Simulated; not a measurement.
Values are calculated unless marked as measured or tabulated.
All-electron atom: Al+ in [Ne] 3s2. Code: a radial shooting solver on a logarithmic mesh with Libxc functionals. Model: Dirac Kohn-Sham, BLYP, spin-unpolarised, spherical densities, finite nucleus; Fermi nuclear charge, rms radius 3.061 fm.

Normalised radial functions P(r) = r R(r) (large component), r in bohr:

| r | 2s1/2 | 2p1/2 | 3s1/2 |
|---|---|---|---|
| 0.004343 | 0.0982 | 0.0014 | 0.0277 |
| 0.005521 | 0.1228 | 0.0023 | 0.0346 |
| 0.007075 | 0.1540 | 0.0036 | 0.0434 |
| 0.008995 | 0.1906 | 0.0056 | 0.0537 |
| 0.01143 | 0.2343 | 0.0089 | 0.0660 |
| 0.01465 | 0.2871 | 0.0141 | 0.0809 |
| 0.01863 | 0.3453 | 0.0220 | 0.0973 |
| 0.02368 | 0.4089 | 0.0343 | 0.1151 |
| 0.0301 | 0.4743 | 0.0528 | 0.1335 |
| 0.03858 | 0.5371 | 0.0819 | 0.1510 |
| 0.04904 | 0.5830 | 0.1235 | 0.1636 |
| 0.06234 | 0.5997 | 0.1833 | 0.1678 |
| 0.07989 | 0.5669 | 0.2699 | 0.1576 |
| 0.1016 | 0.4661 | 0.3826 | 0.1278 |
| 0.1291 | 0.2803 | 0.5259 | 0.0735 |
| 0.1641 | 0.0040 | 0.6962 | -0.0066 |
| 0.2103 | -0.3592 | 0.8869 | -0.1103 |
| 0.2674 | -0.7388 | 1.0608 | -0.2147 |
| 0.3399 | -1.0720 | 1.1894 | -0.2964 |
| 0.4356 | -1.2792 | 1.2346 | -0.3226 |
| 0.5537 | -1.2880 | 1.1687 | -0.2631 |
| 0.7039 | -1.1097 | 0.9979 | -0.1108 |
| 0.8948 | -0.8102 | 0.7559 | 0.1158 |
| 1.147 | -0.4811 | 0.4888 | 0.3775 |
| 1.458 | -0.2324 | 0.2693 | 0.5901 |
| 1.853 | -0.0861 | 0.1202 | 0.6997 |
| 2.375 | -0.0219 | 0.0396 | 0.6685 |
| 3.019 | -0.0038 | 0.0096 | 0.5176 |
| 3.838 | -0.0004 | 0.0015 | 0.3197 |
| 4.879 | 0.0000 | 0.0001 | 0.1512 |
| 6.252 | 0.0000 | 0.0000 | 0.0494 |
| 7.948 | 0.0000 | 0.0000 | 0.0111 |

2s1/2: eigenvalue -116.28 eV, 1 radial node at r = 0.165 bohr, <r> = 0.626 bohr, 90 % of the charge inside 0.992 bohr. 2p1/2: eigenvalue -78.256 eV, 0 radial nodes, <r> = 0.602 bohr, 90 % of the charge inside 1.02 bohr. 3s1/2: eigenvalue -14.720 eV, 2 radial nodes at r = 0.161, 0.797 bohr, <r> = 2.37 bohr, 90 % of the charge inside 3.59 bohr.

Cost: the calculation behind this took 0.08 s of wall time on one thread (processor not recorded).
